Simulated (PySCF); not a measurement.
ZnBr2(py)2, C10H10Br2N2Zn (singlet state).
Bonds: Zn1–Br2, Zn1–Br3, Zn1–N4, Zn1–N15, N4–C5, N4–C9, C5–C6, C6–C7, C7–C8, C8–C9, N15–C16, N15–C20, C16–C17, C17–C18, C18–C19, C19–C20. Hydrogens: H10 on C5; H11 on C6; H12 on C7; H13 on C8; H14 on C9; H21 on C16; H22 on C17; H23 on C18; H24 on C19; H25 on C20.

Computed with PBE0-D3(BJ)/def2-SVP geometry optimisation, gas phase (PySCF).

(1) How far are the bound atoms from Zn1?

(2) List the angles at Zn1.

(3) Describe the arrangement about Zn1 in numbers.

(4) What are the other bond lengths?

(5) Give some angles away from the centre.

Answers

(1) 4 atoms: N4 2.110 Å, N15 2.110 Å, Br2 2.359 Å, Br3 2.365 Å. The nearest atom not counted as bound is H21, at 2.98 Å (others tie with it).

(2) 
| angle | degrees | distance of the outer atoms (Å) |
| --- | --- | --- |
| Br2–Zn1–Br3 | 136.5 | 4.39 |
| Br2–Zn1–N4 | 103.9 | 3.52 |
| Br2–Zn1–N15 | 103.9 | 3.52 |
| Br3–Zn1–N4 | 103.9 | 3.53 |
| Br3–Zn1–N15 | 103.7 | 3.52 |
| N4–Zn1–N15 | 99.3 | 3.22 |

(3) Angles from 99.3° to 136.5°; τ4 = (360° − α − β)/141° = 0.85 with α and β the two widest (0 for a square, 1 for a tetrahedron).

(4) N4–C5 and 3 like bonds 1.336 Å; C5–C6 and 3 like bonds 1.390 Å; C6–C7 and 3 like bonds 1.393 Å. (A selection.)

(5) Zn1–N4–C5 120.3°, C5–N4–C9 119.8°, N4–C5–C6 121.9°, C5–C6–C7 118.7°, C6–C7–C8 119.0°, Zn1–N15–C20 120.5°.

Charge 0, singlet. Not checked by PBE0-D3(BJ)/def2-SVP frequencies.

Cost: the PBE0-D3(BJ)/def2-SVP geometry optimisation behind this (25 atoms in its input) took 10 min on 2 threads of AMD EPYC 9R45, with a peak memory of 3.7 GiB. The host was shared with other jobs.
